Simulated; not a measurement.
```yaml
crystal:
  periodic: [false, false, false]
  atoms:
    - {symbol: C, position_ang: [-8.278517, -0.058918, 1.866493]}
    - {symbol: C, position_ang: [-6.674114, 0.430040, 2.067204]}
    - {symbol: C, position_ang: [-5.298634, -0.149266, 1.062394]}
    - {symbol: C, position_ang: [-3.678621, 0.351034, 1.273383]}
    - {symbol: C, position_ang: [-2.308252, -0.219064, 0.281120]}
    - {symbol: C, position_ang: [-0.684335, 0.284407, 0.495347]}
    - {symbol: C, position_ang: [0.684393, -0.283842, -0.495148]}
    - {symbol: C, position_ang: [2.308412, 0.219231, -0.280804]}
    - {symbol: C, position_ang: [3.678443, -0.350479, -1.273817]}
    - {symbol: C, position_ang: [5.298670, 0.148882, -1.062437]}
    - {symbol: C, position_ang: [6.674061, -0.430203, -2.067518]}
    - {symbol: C, position_ang: [8.278635, 0.057700, -1.865701]}
    - {symbol: H, position_ang: [-8.627561, -0.955589, 0.892089]}
    - {symbol: H, position_ang: [-9.278670, 0.421802, 2.663425]}
    - {symbol: H, position_ang: [-6.369831, 1.331499, 3.057432]}
    - {symbol: H, position_ang: [-5.585403, -1.051064, 0.066883]}
    - {symbol: H, position_ang: [-3.396894, 1.252846, 2.270698]}
    - {symbol: H, position_ang: [-2.587337, -1.120749, -0.716593]}
    - {symbol: H, position_ang: [-0.405799, 1.186166, 1.493313]}
    - {symbol: H, position_ang: [0.405770, -1.184997, -1.493636]}
    - {symbol: H, position_ang: [2.587915, 1.120116, 0.717510]}
    - {symbol: H, position_ang: [3.396106, -1.251353, -2.271805]}
    - {symbol: H, position_ang: [5.585737, 1.049737, -0.066145]}
    - {symbol: H, position_ang: [6.369506, -1.330001, -3.059095]}
    - {symbol: H, position_ang: [9.278413, -0.420811, -2.664373]}
    - {symbol: H, position_ang: [8.627894, 0.952890, -0.890218]}
basis:
  gaussian: {orbitals: STO-3G, point_charges: [{charge: -1.00, position_ang: [12.250, 0.791, -0.812]}]}
magnetization: {spin_polarized: true, initial_magnetization: 2}
hamiltonian: {xc: {name: wB97}}
scf: {omitted_lower_state_checks: [starts]}
output: {forces: true}
```

```sh
$ dft run in.yaml --threads 4 --pin off --events-out ev --progress --plain --max-ram 6963MiB
```

It prints (some lines left out):

```
Functional definition: wB97
1002 factors; integrals over basis functions are off by at most 3.9e-5 eV
498 factors; integrals over basis functions are off by at most 3.8e-6 eV
mean field evaluation 1: about -12470.5842 eV, gradient 1.8e1 eV
mean field evaluation 2: about -12458.5257 eV, gradient 3.8e1 eV
mean field evaluation 4: about -12475.8018 eV, gradient 4.4e0 eV
mean field evaluation 8: about -12475.8189 eV, gradient 3.1e0 eV
mean field evaluation 16: about -12478.4758 eV, gradient 2.3e-4 eV
mean field -12478.47584144 eV, -458.5755289582 hartree, gradient 1.1e-5 eV, S^2 4.506211; 0 other end points of the search recorded, 0 dependent functions left out
reference -12478.47582756 eV, -458.5755284481 hartree; 44, 42 occupied and 30, 32 virtual orbitals, 1002 factors
Total energy: -12478.47582756 eV, -458.5755284481 hartree
Atom 0 at    -8.278517    -0.058918     1.866493 Å, force     1.796867     0.333788    -0.039967 eV/Å
Atom 1 at    -6.674114     0.430040     2.067204 Å, force    -0.613889    -0.464685    -0.410486 eV/Å
Atom 2 at    -5.298634    -0.149266     1.062394 Å, force     0.314435     0.237111     0.209980 eV/Å
Atom 3 at    -3.678621     0.351034     1.273383 Å, force    -0.191770    -0.241327    -0.237979 eV/Å
Atom 4 at    -2.308252    -0.219064     0.281120 Å, force     0.044037     0.184716     0.207427 eV/Å
Atom 5 at    -0.684335     0.284407     0.495347 Å, force     0.530319    -0.405634    -0.606468 eV/Å
Atom 6 at     0.684393    -0.283842    -0.495148 Å, force    -3.742158    -0.577446     0.191557 eV/Å
Atom 7 at     2.308412     0.219231    -0.280804 Å, force     3.790193     0.599208    -0.181092 eV/Å
Atom 8 at     3.678443    -0.350479    -1.273817 Å, force    -0.435334     0.432689     0.612227 eV/Å
Atom 9 at     5.298670     0.148882    -1.062437 Å, force    -0.102712    -0.235401    -0.259520 eV/Å
Atom 10 at     6.674061    -0.430203    -2.067518 Å, force     0.688718     0.460787     0.381112 eV/Å
Atom 11 at     8.278635     0.057700    -1.865701 Å, force    -1.750880    -0.242847     0.074767 eV/Å
Atom 12 at    -8.627561    -0.955589     0.892089 Å, force     1.643239     4.010255     4.337920 eV/Å
Atom 13 at    -9.278670     0.421802     2.663425 Å, force     4.566441    -2.067770    -3.488545 eV/Å
Atom 14 at    -6.369831     1.331499     3.057432 Å, force    -1.387339    -3.979142    -4.360589 eV/Å
Atom 15 at    -5.585403    -1.051064     0.066883 Å, force     1.272866     3.976345     4.387956 eV/Å
Atom 16 at    -3.396894     1.252846     2.270698 Å, force    -1.266514    -3.979474    -4.395377 eV/Å
Atom 17 at    -2.587337    -1.120749    -0.716593 Å, force     1.225609     3.977942     4.403147 eV/Å
Atom 18 at    -0.405799     1.186166     1.493313 Å, force    -1.258729    -3.979797    -4.396746 eV/Å
Atom 19 at     0.405770    -1.184997    -1.493636 Å, force     1.220277     3.967274     4.398631 eV/Å
Atom 20 at     2.587915     1.120116     0.717510 Å, force    -1.295949    -3.977175    -4.391248 eV/Å
Atom 21 at     3.396106    -1.251353    -2.271805 Å, force     1.222061     3.968677     4.403004 eV/Å
Atom 22 at     5.585737     1.049737    -0.066145 Å, force    -1.329802    -3.972576    -4.374650 eV/Å
Atom 23 at     6.369506    -1.330001    -3.059095 Å, force     1.295116     3.960084     4.377645 eV/Å
Atom 24 at     9.278413    -0.420811    -2.664373 Å, force    -4.569327     2.061024     3.538100 eV/Å
Atom 25 at     8.627894     0.952890    -0.890218 Å, force    -1.604385    -4.042854    -4.359958 eV/Å
Dipole moment:     0.487136     0.044950    -0.052985 e Å
Checks for a lower state left out: starts
```

It took 8 s on 4 threads of Arm Neoverse V2 on a shared host.

The charge 0 triplet is spin-contaminated (final ⟨S²⟩ up to 4.51, 2.00 for a pure state).
